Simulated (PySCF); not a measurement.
NO2, charge -1, singlet, geometry from GFN2-xTB (a state made from the parent by changing its charge), atoms displaced at random by about 0.03 Å a coordinate; HF/cc-pVDZ, gradient by finite differences run with PySCF.

Input for PySCF:
```python
from pyscf import gto, scf

mol = gto.M(
    atom='''
O     1.09322814   -0.17003925    0.01176175
N    -0.00387420    0.47790165    0.03306642
O    -1.08277544   -0.24676749    0.01949873
''',
    basis='cc-pvdz',
    charge=-1,
    verbose=4,
)

mf = scf.RHF(mol)
mf.conv_tol = 1e-11
mf.kernel()
scan, done = mf.as_scanner(), []
scan.scf_summary = {}
def energy(d):
    c = mol.atom_coords()
    c[2, 0] += d
    e = scan(mol.set_geom_(c, unit='Bohr', inplace=False))
    done.append(scan.converged)
    return e
h = 1e-5
fd = (energy(h) - energy(-h)) / (2 * h)
print('dE/dx =', fd)
```

What the program printed (banner, timings and long lists left out):

```
PySCF version 2.14.0

[INPUT] verbose = 4
[INPUT] num. atoms = 3
[INPUT] num. electrons = 24
[INPUT] charge = -1
[INPUT] spin (= nelec alpha-beta = 2S) = 0
[INPUT] symmetry False subgroup None
[INPUT] Mole.unit = angstrom
[INPUT] Symbol           X                Y                Z      unit          X                Y                Z       unit  Magmom
[...]
nuclear repulsion = 61.608434921459
number of shells = 15
number of NR pGTOs = 78
number of NR cGTOs = 42
basis = cc-pvdz
ecp = {}

******** <class 'pyscf.scf.hf.RHF'> ********
method = RHF
initial guess = minao
damping factor = 0
level_shift factor = 0
DIIS = <class 'pyscf.scf.diis.CDIIS'>
diis_start_cycle = 1
diis_space = 8
diis_damp = 0
SCF conv_tol = 1e-11
SCF conv_tol_grad = None
SCF max_cycles = 50
direct_scf = True
direct_scf_tol = 1e-13
Set gradient conv threshold to 3.16228e-06
Initial guess from minao.
init E= -204.066639507118
[...]
cycle= 1 E= -203.907665318627  delta_E= 0.159  |g|= 0.925  |ddm|= 2.19
[...]
cycle= 2 E= -203.959433581172  delta_E= -0.0518  |g|= 0.783  |ddm|= 0.956
[...]
cycle= 3 E= -204.067558312901  delta_E= -0.108  |g|= 0.0466  |ddm|= 0.451
[...]
cycle= 4 E= -204.068638979517  delta_E= -0.00108  |g|= 0.0178  |ddm|= 0.0983
[...]
cycle= 5 E= -204.068799045436  delta_E= -0.00016  |g|= 0.00988  |ddm|= 0.0404
[...]
cycle= 6 E= -204.068833513044  delta_E= -3.45e-05  |g|= 0.00326  |ddm|= 0.0158
[...]
cycle= 7 E= -204.068840874702  delta_E= -7.36e-06  |g|= 0.00137  |ddm|= 0.00795
[...]
cycle= 8 E= -204.068842339123  delta_E= -1.46e-06  |g|= 0.000477  |ddm|= 0.00311
[...]
cycle= 9 E= -204.06884253651  delta_E= -1.97e-07  |g|= 0.00013  |ddm|= 0.00117
[...]
cycle= 10 E= -204.068842549325  delta_E= -1.28e-08  |g|= 5.3e-05  |ddm|= 0.000294
[...]
cycle= 11 E= -204.068842551968  delta_E= -2.64e-09  |g|= 2.34e-05  |ddm|= 0.000137
[...]
cycle= 12 E= -204.068842552581  delta_E= -6.13e-10  |g|= 7.44e-06  |ddm|= 9.06e-05
[...]
cycle= 13 E= -204.068842552605  delta_E= -2.45e-11  |g|= 1.22e-06  |ddm|= 1.37e-05
[...]
cycle= 14 E= -204.068842552606  delta_E= -1.02e-12  |g|= 2.77e-07  |ddm|= 3.4e-06
[...]
Extra cycle  E= -204.068842552607  delta_E= -3.98e-13  |g|= 1.19e-07  |ddm|= 4.29e-07
converged SCF energy = -204.068842552607
Create scanner for <class 'pyscf.scf.hf.RHF'>

WARN: Mole.unit (angstrom) is changed to Bohr

New geometry
   1 O      1.093228140000  -0.170039250000   0.011761750000 AA    2.065901776268  -0.321327612926   0.022226486246 Bohr
   2 N     -0.003874200000   0.477901650000   0.033066420000 AA   -0.007321176952   0.903103232978   0.062486477720 Bohr
   3 O     -1.082770148228  -0.246767490000   0.019498730000 AA   -2.046139036005  -0.466322972546   0.036847259477 Bohr

******** <class 'pyscf.scf.hf.RHF_Scanner'> ********
method = RHF_Scanner
initial guess = minao
damping factor = 0
level_shift factor = 0
DIIS = <class 'pyscf.scf.diis.CDIIS'>
diis_start_cycle = 1
diis_space = 8
diis_damp = 0
SCF conv_tol = 1e-11
SCF conv_tol_grad = None
SCF max_cycles = 50
direct_scf = True
direct_scf_tol = 1e-13
Set gradient conv threshold to 3.16228e-06
init E= -204.068846993705
[...]
cycle= 1 E= -204.068843311923  delta_E= 3.68e-06  |g|= 5.06e-06  |ddm|= 9.4e-06
[...]
cycle= 2 E= -204.068843311926  delta_E= -2.27e-12  |g|= 3.92e-06  |ddm|= 6.36e-06
[...]
cycle= 3 E= -204.068843311929  delta_E= -3.41e-12  |g|= 6.62e-07  |ddm|= 2.68e-06
[...]
Extra cycle  E= -204.06884331193  delta_E= -4.55e-13  |g|= 3.73e-07  |ddm|= 1.02e-06
converged SCF energy = -204.06884331193

WARN: Mole.unit (angstrom) is changed to Bohr

New geometry
   1 O      1.093228140000  -0.170039250000   0.011761750000 AA    2.065901776268  -0.321327612926   0.022226486246 Bohr
   2 N     -0.003874200000   0.477901650000   0.033066420000 AA   -0.007321176952   0.903103232978   0.062486477720 Bohr
   3 O     -1.082780731772  -0.246767490000   0.019498730000 AA   -2.046159036005  -0.466322972546   0.036847259477 Bohr

******** <class 'pyscf.scf.hf.RHF_Scanner'> ********
method = RHF_Scanner
initial guess = minao
damping factor = 0
level_shift factor = 0
DIIS = <class 'pyscf.scf.diis.CDIIS'>
diis_start_cycle = 1
diis_space = 8
diis_damp = 0
SCF conv_tol = 1e-11
SCF conv_tol_grad = None
SCF max_cycles = 50
direct_scf = True
direct_scf_tol = 1e-13
Set gradient conv threshold to 3.16228e-06
init E= -204.06883442982
[...]
cycle= 1 E= -204.068841793229  delta_E= -7.36e-06  |g|= 9.83e-06  |ddm|= 1.85e-05
[...]
cycle= 2 E= -204.068841793239  delta_E= -9.78e-12  |g|= 7.61e-06  |ddm|= 1.23e-05
[...]
cycle= 3 E= -204.06884179325  delta_E= -1.15e-11  |g|= 1.23e-06  |ddm|= 5.19e-06
[...]
cycle= 4 E= -204.068841793251  delta_E= -7.96e-13  |g|= 5.01e-07  |ddm|= 1.94e-06
[...]
Extra cycle  E= -204.06884179325  delta_E= 5.68e-13  |g|= 3.09e-07  |ddm|= 8.15e-07
converged SCF energy = -204.06884179325
dE/dx = -0.07593395423555194
```
